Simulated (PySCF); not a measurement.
**CH8ClNSi2**

The system: CH8ClNSi2, a small molecule; neutral, singlet. The structure, one conformer, was relaxed in the gas phase by PBE0-D3(BJ)/def2-SVP. No frequency run checks that it is a minimum.

SMILES: N[SiH](Cl)C[SiH3]

Coordinates in Å:
```
Si1     1.500    0.499   -0.440
C2      0.002    0.889    0.596
Si3    -1.182   -0.545    0.898
Cl4     2.527   -1.027    0.563
N5      1.009    0.080   -2.030
H6      2.463    1.626   -0.558
H7      0.335    1.271    1.576
H8     -0.549    1.702    0.092
H9     -0.568   -1.573    1.787
H10    -1.540   -1.197   -0.403
H11    -2.446   -0.054    1.528
H12     1.704    0.049   -2.768
H13     0.304   -0.636   -2.171
```

Shieldings: GIAO PBE0/pcSseg-1. Shifts are against computed references at the same level: C TMS (σ 184.4 ppm), H TMS (σ 31.27 ppm), Si TMS (σ 352.0 ppm). Core levels by delta-SCF with SCAN, pcX-2 on the ionised atom and pcseg-1 elsewhere, spin-free X2C (2p3/2 is the spin-free 2p value less a third of a first-order spin-orbit splitting); from the vacuum level, for chosen atoms.

**Question.** Give the NMR and core-level values of the distinct atoms.

**Answer.** 
```csv
atoms,bonded to,σ (ppm),δ (ppm),core level (eV)
Si1,1 C + 1 Cl + 1 N + 1 H,353.4,-1.4,2p3/2 107.59
C2,2 Si + 2 H,189.4,-5.0,1s 290.14
Si3,1 C + 3 H,425.9,-73.9,2p3/2 106.81
Cl4,1 Si,866.9,-,2p3/2 205.39
N5,1 Si + 2 H,227.9,-,1s 405.01
H6,1 Si,25.97,5.29,-
H7,1 C,31.19,0.08,-
H8,1 C,31.22,0.05,-
H9 H10 H11,1 Si,27.25,4.02,-
H12,1 N,30.15,1.11,-
H13,1 N,30.07,1.19,-
```

Values are those of this one static structure, with the three H of a rotating XH3 group averaged; atoms that internal rotation interchanges would show their mean in an NMR spectrum.

**Question.** Which of Si1, Si3 holds its core electrons tightest, and by how much against the loosest?

**Answer.** Si1 (bonded to 1 C + 1 Cl + 1 N + 1 H), by 0.78 eV over Si3 (bonded to 1 C + 3 H).

**Question.** By CAM-B3LYP/def2-SVPD (TDDFT singlets, Tamm-Dancoff triplets, ionisation by delta-SCF), where does absorption start, and what does vertical ionisation take?

**Answer.** The lowest singlet lies at 6.99 eV (f 0.042), the strongest of the first 6 at 8.13 eV (f 0.045), the lowest triplet at 6.59 eV; vertical ionisation takes 10.27 eV.

The 3 runs behind this took 4.4 min in all, one thread each of Arm Neoverse V1 on a shared host, launched as `OMP_NUM_THREADS=1 python cluster_run.py task.json out`.
